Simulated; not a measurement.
Total energies of Ga(NH2tBu)Me3 (C₇H₂₀GaN) from the program at PBE0-D4/def2-TZVP, gas phase (1 Eh = 27.2114 eV = 2625.5 kJ/mol). The reference geometry is relaxed at PBE-D4/def2-SVP.

Cartesian coordinates in Å:
```
Ga -1.7122 -0.1714 0.3033
N 0.1482 0.2867 -0.8051
C 1.5636 0.1772 -0.3288
C 2.5205 0.5558 -1.4731
C 1.7432 1.1379 0.8532
C 1.8068 -1.2717 0.1112
H 0.0305 -0.2975 -1.6471
H -0.0257 1.2504 -1.1290
H 2.3919 -0.1211 -2.3436
H 3.5775 0.4851 -1.1466
H 2.3434 1.5969 -1.8153
H 1.5331 2.1862 0.5547
H 1.0622 0.8782 1.6851
H 2.7862 1.0958 1.2232
H 1.1325 -1.5544 0.9414
H 1.6319 -1.9807 -0.7245
H 2.8544 -1.3976 0.4478
C -1.6659 1.0554 1.8889
H -1.3499 2.0864 1.6244
H -1.0074 0.6934 2.7059
H -2.6901 1.1338 2.3124
C -1.5977 -2.1513 0.6059
H -2.6175 -2.5469 0.8010
H -0.9717 -2.4279 1.4795
H -1.2082 -2.6977 -0.2791
C -2.8771 0.4133 -1.2326
H -2.7030 -0.1774 -2.1580
H -2.7526 1.4883 -1.4867
H -3.9470 0.2746 -0.9683
```

```tsv
state	geometry	energy (Eh)
charge 0 singlet	reference	-2257.90141
charge 1 doublet	reference	-2257.58900
charge -1 doublet	reference	-2257.85392
free Ga atom (doublet)	–	-1924.55212
free N atom (quartet)	–	-54.54382
free C atom (triplet)	–	-37.80537
free H atom (doublet)	–	-0.50104
```

Work out the vertical ionisation energy to the doublet.

E(charge 1 doublet) − E(charge 0 singlet) = -2257.58900 − (-2257.90141) = 0.31241 Eh = 8.50 eV. For comparison, −ε of the highest occupied level is 6.68 eV at this level, 1.82 eV less.

Work out the vertical electron affinity, to the doublet.

E(charge 0 singlet) − E(charge -1 doublet) = -2257.90141 − (-2257.85392) = -0.04749 Eh = -1.29 eV; negative, so the extra electron isn't bound. The basis lacks diffuse functions, which makes affinities too small.

Give the fundamental gap IE − EA, the Mulliken electronegativity (IE + EA)/2 and the hardness (IE − EA)/2.

From the values in Eh: IE − EA = 0.31241 − (-0.04749) = 0.35990 Eh = 9.79 eV; (IE + EA)/2 = 3.60 eV; (IE − EA)/2 = 4.90 eV. The HOMO–LUMO gap of the same run is 6.83 eV, 2.96 eV smaller than the fundamental gap.

What is the binding energy per atom against free atoms?

Atoms: 1 × (-1924.55212) + 1 × (-54.54382) + 7 × (-37.80537) + 20 × (-0.50104) = -2253.75433 Eh. Binding: -2253.75433 − (-2257.90141) = 4.14708 Eh = 112.85 eV, or 3.89 eV for each of 29 atoms (no zero-point energy, no counterpoise term).

At PBE0-D4/def2-TZVP the highest occupied level of the charge -1 doublet lies above zero (up to 2.53 eV). By energy differences it is unbound by 1.29 eV (vertical, to the charge 0 singlet, at PBE0-D4/def2-TZVP) and held by the finite basis.

Run times: 3 timed runs behind this (PBE0-D4/def2-TZVP single point; inputs of 29 atoms) took 15 to 49 s of wall time each, on 4 threads of Arm Neoverse V2. Launch command: `dft run in.yaml --threads 4 --pin off --events-out ev --progress --plain --max-ram 6963MiB`. The hosts were shared, so the times are rough. The program was a development build.
